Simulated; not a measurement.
Species: No84+. Configuration: [Ar] (the NIST ground configuration). All-electron calculation, Dirac Kohn-Sham, BLYP, spin-unpolarised, spherical densities, finite nucleus; Fermi nuclear charge, rms radius 5.9 fm (estimated from 0.836 A^(1/3) + 0.57 fm). Program: a radial shooting solver on a logarithmic mesh with Libxc functionals.

Normalised radial functions P(r) = r R(r) (large component), r in bohr:

r           2s1/2   3d5/2
0.001298   1.7967  0.0002
0.00144    1.8906  0.0003
0.001598   1.9848  0.0004
0.001787   2.0854  0.0006
0.001983   2.1766  0.0007
0.002218   2.2708  0.0010
0.002461   2.3525  0.0014
0.002731   2.4266  0.0018
0.003055   2.4949  0.0025
0.003389   2.5449  0.0034
0.003791   2.5802  0.0046
0.004207   2.5922  0.0061
0.004668   2.5800  0.0081
0.005221   2.5350  0.0111
0.005793   2.4588  0.0147
0.006479   2.3344  0.0199
0.00719    2.1746  0.0263
0.007978   1.9680  0.0347
0.008923   1.6888  0.0466
0.009901   1.3743  0.0610
0.01107    0.9744  0.0813
0.01229    0.5471  0.1058
0.01363    0.0692  0.1370
0.01525   -0.4954  0.1801
0.01692   -1.0557  0.2309
0.01878   -1.6372  0.2943
0.021     -2.2679  0.3795
0.0233    -2.8357  0.4771
0.02607   -3.4005  0.6051
0.02892   -3.8551  0.7478
0.03209   -4.2170  0.9153
0.0359    -4.4775  1.1244
0.03983   -4.5813  1.3447
0.04455   -4.5334  1.6068
0.04943   -4.3413  1.8676
0.05485   -4.0192  2.1363
0.06135   -3.5537  2.4207
0.06808   -3.0457  2.6638
0.07614   -2.4621  2.8821
0.08449   -1.9277  3.0243
0.09375   -1.4363  3.0898
0.1049    -0.9843  3.0586
0.1164    -0.6511  2.9276
0.1301    -0.3873  2.6804
0.1444    -0.2215  2.3670
0.1602    -0.1168  1.9975
0.1792    -0.0530  1.5727
0.1989    -0.0229  1.1884
0.2224    -0.0082  0.8195
0.2468    -0.0028  0.5400
0.2739    -0.0008  0.3294
0.3063    -0.0002  0.1758
0.3399    0.0000  0.0891
0.3802    0.0000  0.0383
0.4218    0.0000  0.0155

2s1/2: eigenvalue -36843 eV, 1 radial node at r = 0.0138 bohr, <r> = 0.0475 bohr, 90 % of the charge inside 0.0758 bohr. 3d5/2 (empty): eigenvalue -11606.8 eV, 0 radial nodes, <r> = 0.113 bohr, 90 % of the charge inside 0.172 bohr.

Run time: the calculation behind this needed 0.06 s of wall time on one thread (processor not recorded).
